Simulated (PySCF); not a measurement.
## How the electrostatic solvation energy scales with the dielectric constant

System: CH$_{6}$Cl$_{2}$Si$_{2}$ (SMILES [SiH3]C[SiH](Cl)Cl), singlet, geometry from GFN2-xTB. Level: PBE0/6-31G run with PySCF. Sums are taken with unrounded values, so a last digit can differ.

IEF-PCM at a fixed geometry gives E(solvent) - E(gas) = -3.78 kcal/mol in dimethylsulfoxide (ε = 46.826). Other solvents: tetrahydrofuran (ε = 7.4257), n-hexane (ε = 1.8819).

Question: Estimate the other solvents by scaling with f(ε) = (ε - 1)/(2ε + 1) (Onsager, for a dipole).

Answer: f = 0.4842 for dimethylsulfoxide; each estimate is -3.78 × f(ε)/0.4842.
| solvent | f(ε) | estimate (kcal/mol) | IEF-PCM run (kcal/mol) |
|---|---|---|---|
| tetrahydrofuran | 0.4054 | -3.17 | -3.09 |
| n-hexane | 0.1851 | -1.45 | -1.34 |
The scaling leaves out higher multipoles, the cavity's shape and the solute's polarisation. Cavity and dispersion terms are in neither column.
